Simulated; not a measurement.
Neutral vanadium inside a hard spherical wall (all orbitals vanish at R), configuration held at [Ar] 3d3 4s2 and not refilled when levels cross. All-electron calculation, scalar-relativistic Kohn-Sham, PBEsol, spin-polarised, spherical densities, point nucleus; open shells are filled with parallel spins first. Program: a radial shooting solver on a logarithmic mesh with Libxc functionals. Eigenvalues in eV for spin up, with the zero of energy where the potential of the charges vanishes at infinity; a dash marks a level that is unbound or too diffuse for the functional's potential to be trusted. A positive occupied level is held by the wall or, in an anion where self-interaction has pushed it up, behind a barrier. The pressure on the wall is -dE/dV.

R (bohr),E (hartree),kinetic (hartree),e(3s),e(3p),e(3d),e(4s),"e(4p, empty)","e(5s, empty)",pressure (GPa)
free,-948.05197,956.719,-70.953,-44.868,-6.039,-5.006,-1.553,-,0
20,-948.05197,956.719,-70.953,-44.868,-6.039,-5.006,-1.553,-,< 0.0001
15,-948.05197,956.719,-70.953,-44.867,-6.038,-5.006,-1.550,0.318,< 0.0001
12,-948.05189,956.720,-70.944,-44.859,-6.030,-4.999,-1.524,0.871,0.00139
10,-948.05127,956.726,-70.896,-44.810,-5.983,-4.961,-1.426,1.868,0.0179
6,-948.00025,956.997,-69.434,-43.357,-4.615,-3.575,0.856,12.483,3.62
5,-947.89755,957.419,-67.755,-41.703,-3.058,-1.566,3.722,22.840,16.2
4,-947.55963,958.607,-64.197,-38.229,0.340,3.937,10.954,45.961,87.6
3,-946.20910,962.934,-55.919,-30.146,9.064,22.484,33.198,107.78,701
2.5,-944.00589,969.856,-46.910,-21.046,19.569,48.906,62.581,181.18,2580
1.5,-915.96593,1046.529,25.169,55.432,102.01,296.94,310.57,726.01,84500

Cost: 11 timed runs behind this took 0.16 to 0.21 s of wall time each (median 0.17 s), on one thread (processor not recorded).
